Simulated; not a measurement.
All-electron atom: Es45+ in [Kr] 4d10 4f8. All-electron calculation, Dirac Kohn-Sham, LB94 model potential, spin-unpolarised, spherical densities, finite nucleus; open shells fill j = l - 1/2 first; Fermi nuclear charge, rms radius 5.85 fm (estimated from 0.836 A^(1/3) + 0.57 fm). Program: a radial shooting solver on a logarithmic mesh with Libxc functionals.

Unscreened Slater integrals over Kohn-Sham orbitals (eV). Large and small components are both included.

integral          value
F0(4f7/2,4f7/2)  86.901
F2(4f7/2,4f7/2)  46.302
F4(4f7/2,4f7/2)  30.283
F6(4f7/2,4f7/2)  22.178
F0(4f7/2,4f5/2)  87.533
F2(4f7/2,4f5/2)  46.533
F4(4f7/2,4f5/2)  30.409
G2(4f7/2,4f5/2)  45.926
G4(4f7/2,4f5/2)  30.029
G6(4f7/2,4f5/2)  21.990
F0(4f7/2,4d5/2)  82.524
F2(4f7/2,4d5/2)  40.977
F4(4f7/2,4d5/2)  26.549
G1(4f7/2,4d5/2)  41.689
G3(4f7/2,4d5/2)  28.810
G5(4f7/2,4d5/2)  21.177
F0(4f7/2,4d3/2)  83.939
F2(4f7/2,4d3/2)  41.942
G3(4f7/2,4d3/2)  29.838
G5(4f7/2,4d3/2)  21.845
F0(4f5/2,4f5/2)  88.185
F2(4f5/2,4f5/2)  46.789
F4(4f5/2,4f5/2)  30.555
F0(4f5/2,4d5/2)  83.050
F2(4f5/2,4d5/2)  40.950
F4(4f5/2,4d5/2)  26.438
G1(4f5/2,4d5/2)  41.102
G3(4f5/2,4d5/2)  28.420
G5(4f5/2,4d5/2)  20.893
F0(4f5/2,4d3/2)  84.499
F2(4f5/2,4d3/2)  41.953
G1(4f5/2,4d3/2)  43.604
G3(4f5/2,4d3/2)  29.875
F0(4d5/2,4d5/2)  80.130
F2(4d5/2,4d5/2)  40.768
F4(4d5/2,4d5/2)  27.686
F0(4d5/2,4d3/2)  81.356
F2(4d5/2,4d3/2)  41.222
G2(4d5/2,4d3/2)  40.818
G4(4d5/2,4d3/2)  27.733
F0(4d3/2,4d3/2)  82.669
F2(4d3/2,4d3/2)  41.822

Timing: the run behind this took 0.16 s (wall time) on one thread (processor not recorded).
